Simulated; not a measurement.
Input:

Input:
```yaml
crystal:
  periodic: [false, false, false]
  atoms:
    - {symbol: Ga, position_ang: [-0.00000000, -0.00000000, -0.05077840]}
    - {symbol: H, position_ang: [0.00000000, 0.00000000, 1.57413054]}
basis:
  gaussian:
    orbitals: def2-TZVPD
hamiltonian:
  xc: {name: SVWN5}
total_charge: 1
magnetization: {spin_polarized: true, initial_magnetization: 1}
```

### Question
Predict the final energy.

### Answer
-1922.06692 Eh (SVWN5/def2-TZVPD). The basis has 63 functions.
